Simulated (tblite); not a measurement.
C5H15NSi, charge +1, doublet, geometry from GFN2-xTB (a state made from the parent by changing its charge; the spin is typed, not shown lowest); GFN1-xTB with ALPB(water) (tblite 0.6.0).

Input for tblite:
```
$ tblite run mol.xyz --method gfn1 --charge 1 --spin 1 --alpb water --json tblite.json --no-restart

# file mol.xyz
22

C      1.66631744    -1.07735153     0.99444772
N      1.08480118    -0.23361964     0.01038873
C      1.98885817     0.26785928    -0.96356728
Si    -0.64323985     0.18076934     0.01632876
C     -1.41705726    -1.24276067    -1.02809155
C     -1.25298730     0.10038893     1.81315466
C     -0.85183688     1.85416241    -0.85350801
H      0.90054304    -1.56308807     1.59127681
H      2.31007568    -1.83105018     0.53277412
H      2.30686906    -0.49486115     1.66809879
H      2.59397220    -0.53911882    -1.38678821
H      1.45812848     0.78326833    -1.75770856
H      2.69375754     0.97243580    -0.50549762
H     -1.22567883    -2.20767513    -0.57103397
H     -2.48869804    -1.08638974    -1.07851229
H     -1.01627798    -1.24453578    -2.03602595
H     -0.59500774     0.64115128     2.48762884
H     -1.35343795    -0.91651183     2.18168537
H     -2.23520954     0.55914069     1.87949676
H     -1.85589513     2.22902150    -0.67685766
H     -0.72426613     1.79082981    -1.93056946
H     -0.15689027     2.59815918    -0.47390408
```

What the program printed (banner, timings and long lists left out):

```
xTB calculator
 | screened Coulomb repulsion
 | Coulomb electrostatics
 |  * isotropic Klopman-Ohno-Mataga-Nishimoto electrostatics
 |  * onsite third-order electrostatics
 | DFT-D3(BJ) dispersion correction
 | Interactions (3)
 | [1] alpb/gbsa reaction field model
 | [2] cds contribution to solvation
 | [3] empirical free energy shift and standard state/solvent correction

halogen bonding energy    0.0000000000000E+00 Eh
repulsion energy          3.2168830313605E-01 Eh
dispersion energy        -9.7740211298678E-03 Eh
interaction energy        1.7647710684143E-03 Eh
number of electrons       4.3000000000000E+01 e
integral cutoff           2.8146159136829E+01 bohr

------------------------------------------------------------
  cycle        total energy    energy error   density error
------------------------------------------------------------
      1     -23.26557386969  -2.3579253E+01   5.6131679E-01
      2     -23.30970700233  -4.4133133E-02   3.2294550E-01
      3     -23.26246851247   4.7238490E-02   1.0362561E-01
      4     -23.30667338416  -4.4204872E-02   4.1958044E-02
      5     -23.31441655514  -7.7431710E-03   8.9969630E-03
      6     -23.31468315177  -2.6659663E-04   3.1211350E-03
      7     -23.31472295239  -3.9800620E-05   1.3486059E-03
      8     -23.31473386140  -1.0909017E-05   8.5969355E-04
      9     -23.31473739533  -3.5339276E-06   1.9869082E-04
     10     -23.31473755680  -1.6146348E-07   1.5688707E-05
------------------------------------------------------------

electronic energy        -2.3628416609870E+01 Eh
total energy             -2.3314737556795E+01 Eh

Post processing:
 | Mayer-Wiberg bond orders

[Info] JSON dump of results written to 'tblite.json'
```
